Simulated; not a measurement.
Reactions of `CC1(Br)CO1`.

Isolated molecules relaxed with PBE0-D4/def2-TZVP; ΔE leaves out vibrations. CBS: MP2 limit from def2 TZ/QZ plus the TZ coupled-cluster correction, frozen cores. This one scheme is used for every species, atoms too. For atomizations the MP2-based limit and the directly extrapolated one differ by several kJ/mol either way, and by 10 to 25 for some Ge, Se and Sn compounds, so smaller differences from it don't rank the levels. Double bonds are as drawn, so ΔE can hold a change between cis and trans. Functionals use def2-TZVPP. B3LYP here is the variant with VWN-RPA as its local correlation; programs differ in this. Open shells (•) are unrestricted, without spin–orbit coupling. Spin–orbit coupling would lower the free atoms: a little for C, O; clearly for Br. Bonds to Br are less sure, by a few kJ/mol each and by 10 to 20 or more in all where they break to atoms, as the def2 sets lack core-valence functions. Scalar relativity is left out up to krypton. Each species was taken in one conformer, which may not be the lowest.

```csv
reaction,B3LYP-D4 (kcal/mol),ωB97M-V (kcal/mol),PBE0-D4 (kcal/mol),r2SCAN-D4 (kcal/mol)
`CC1(Br)CO1` + HCl → `CC1(Cl)CO1` + HBr,0.8,0.3,0.5,0.6
`CC1(Br)CO1` → `C=C(Br)CO`,-8.0,-5.9,-4.2,-4.2
`CC1(Br)CO1` → `O=CCCBr`,-19.5,-17.4,-15.5,-15.5
`CC1(Br)CO1` → `OC/C=C/Br`,-6.5,-4.0,-2.7,-2.5
`CC1(Br)CO1` → `C=C(Br)OC`,-1.7,1.9,3.2,2.0
`CC1(Br)CO1` + `FCN[SiH3]` → `CN([SiH3])CF` + `BrC1CO1`,11.8,12.6,12.3,12.9
`CC1(Br)CO1` → `O/C=C\CBr`,-13.7,-10.4,-9.7,-9.9
`CC1(Br)CO1` + H₂ → `CC1CO1` + HBr,-14.5,-15.0,-15.0,-13.4
`CC1(Br)CO1` + HCl → `ClC1(Br)CO1` + CH₄,9.4,10.1,10.0,9.4
`CC1(Br)CO1` → Br• + 3 C• + 5 H• + O•,916.7,921.5,929.8,926.3
```

Question: Give the CCSD(T)/CBS values in the same order. (Best estimate.)

Answer: Computed: 1.1, -7.9, -18.3, -5.9, 1.2, 13.0, -11.7, -14.6, 11.1, 920.1 kcal/mol.

Largest T1 diagnostic: 0.011, for `O=CCCBr`.

Wall times of runs on species here (2 to 13 atoms): PBE0-D4/def2-TZVPP single point (16 runs), 0.05 to 11 s each; B3LYP-D4/def2-TZVPP single point (16 runs), 0.1 to 8 s each; B97M-V/def2-TZVPP single point (12 runs), 0.15 to 17 s each; wB97M-V/def2-TZVPP single point (16 runs), 0.15 to 20 s each; PBE0-D4/def2-TZVP vibrational analysis (12 runs), 0.15 s to 3.2 min each; CCSD(T)/def2-TZVPP single point (16 runs), 0.1 s to 6.1 min each. They ran on 2 to 4 threads of various AMD EPYC and Arm Neoverse processors (where recorded). Some hosts were shared with other jobs. The program was a development build.
